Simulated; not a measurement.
Results of a calculation; reference values are marked as such.
All-electron atom: Gd V in [Xe] 4f6.

Level of theory: Dirac Kohn-Sham, BLYP, spin-unpolarised, spherical densities, point nucleus; open shells are shared between the two j in proportion to 2j + 1 (a radial shooting solver on a logarithmic mesh with Libxc functionals).

Energy parts (eV):
total: -306887.76
kinetic: 334736.47
electron-nucleus: -751181.59
Hartree: 116336.82
exchange-correlation: -6779.46

Orbitals (lengths in bohr, moments of r in powers of bohr; <r^-3> diverges for s and p1/2):
| orbital | occ. | eigenvalue (eV) | <r^-3> | small-component weight |
|---|---|---|---|---|
| 1s1/2 | 2 | -50103.83 | - | 5.69e-02 |
| 2s1/2 | 2 | -8307.588 | - | 1.26e-02 |
| 2p1/2 | 2 | -7890.540 | - | 1.26e-02 |
| 2p3/2 | 4 | -7194.463 | 9905 | 1.17e-02 |
| 3s1/2 | 2 | -1878.476 | - | 3.97e-03 |
| 3p1/2 | 2 | -1697.849 | - | 3.92e-03 |
| 3p3/2 | 4 | -1555.099 | 2099 | 3.66e-03 |
| 3d3/2 | 4 | -1243.254 | 352.6 | 3.54e-03 |
| 3d5/2 | 6 | -1212.159 | 313.4 | 3.47e-03 |
| 4s1/2 | 2 | -415.1993 | - | 1.27e-03 |
| 4p1/2 | 2 | -344.8319 | - | 1.20e-03 |
| 4p3/2 | 4 | -312.8355 | 471.7 | 1.10e-03 |
| 4d3/2 | 4 | -196.8405 | 67.61 | 9.42e-04 |
| 4d5/2 | 6 | -191.0238 | 59.30 | 9.18e-04 |
| 4f5/2 | 2.57143 | -53.7941 | 8.954 | 5.76e-04 |
| 4f7/2 | 3.42857 | -52.9693 | 8.661 | 5.67e-04 |
| 5s1/2 | 2 | -90.8194 | - | 2.93e-04 |
| 5p1/2 | 2 | -70.4280 | - | 2.42e-04 |
| 5p3/2 | 4 | -65.4420 | 73.15 | 2.20e-04 |

The highest occupied level is 4f7/2 at -52.969 eV. Summed over all electrons, <r^2> = 32.10 bohr^2, which gives a Langevin (diamagnetic) susceptibility term of -25.4 x 10^-6 cm^3/mol.

Run time: the calculation behind this took 0.15 s of wall time on one thread (processor not recorded).
